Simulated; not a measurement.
Reactions of CH8O2Si2 (`C[SiH](O)O[SiH3]`).

Computed with an electronic-structure code on PBE0-D4/def2-TZVP structures; ΔE is electronic, products minus reactants. CCSD(T)/CBS adds triple-zeta CCSD(T) − MP2 to the extrapolated MP2 energy (def2 sets, frozen cores). This one scheme is used for every species. DFT in def2-TZVPP. B3LYP here is the variant with VWN-RPA as its local correlation; programs differ in this. For Br outer-core shells are correlated without core-valence functions, which leaves a few kJ/mol of doubt a bond. Scalar relativity is left out up to krypton. Each species was taken in one conformer, which may not be the lowest.

```csv
reaction,ωB97M-V (eV),B2PLYP (eV),PBE0-D4 (eV),B3LYP-D4 (eV),CCSD(T)/CBS(def2) (eV)
`C[SiH](O)O[SiH3]` + H₂ → `C[SiH2]O[SiH3]` + H₂O,1.02,0.98,0.94,1.01,0.98
`C[SiH](O)O[SiH3]` → CH₄ + `O[Si]O[SiH3]`,1.36,1.33,1.52,1.34,1.47
`C[SiH](O)O[SiH3]` + HBr → `C[SiH](O)Br` + `O[SiH3]`,0.25,0.27,0.18,0.30,0.25
`C[SiH](O)O[SiH3]` + `C=C(S)Cl` → `C=C(Cl)S[SiH3]` + `C[SiH](O)O`,0.50,0.56,0.41,0.54,0.51
`C[SiH](O)O[SiH3]` → `O[SiH2]C[SiH2]O`,1.14,1.22,1.08,1.20,1.17
`C[SiH](O)O[SiH3]` + `O[SiH](O)O` → `C[SiH](O)O[SiH](O)O` + `O[SiH3]`,-0.05,-0.03,-0.04,-0.04,-0.04
`C[SiH](O)O[SiH3]` → `CO[SiH](O)[SiH3]`,2.30,2.28,2.10,2.20,2.30
`C[SiH](O)O[SiH3]` + NH₃ → `C[SiH](N)O` + `O[SiH3]`,0.71,0.72,0.69,0.76,0.73
`C[SiH](O)O[SiH3]` + CH₃OH → `CO[SiH](C)O` + `O[SiH3]`,0.19,0.19,0.20,0.22,0.21
`C[SiH](O)O[SiH3]` + `[OH][Al]([OH])[SH]` → `[OH][Al]([SH])[O][SiH3]` + `C[SiH](O)O`,-0.07,-0.09,-0.07,-0.06,-0.07
```

Largest T1 diagnostic: 0.014, for `O[Si]O[SiH3]`.

Wall times of runs on species here (2 to 15 atoms): PBE0-D4/def2-TZVPP single point (22 runs), 0.05 to 13 s each on 2 to 4 threads, plus one NVIDIA H100 GPU for 4 of the runs; PBE0-D4/def2-TZVP vibrational analysis (16 runs), 0.15 s to 6.1 min each on 2 to 4 threads. They ran on various AMD EPYC and Arm Neoverse processors (where recorded). Some hosts and some GPUs were shared with other jobs. The program was a development build.
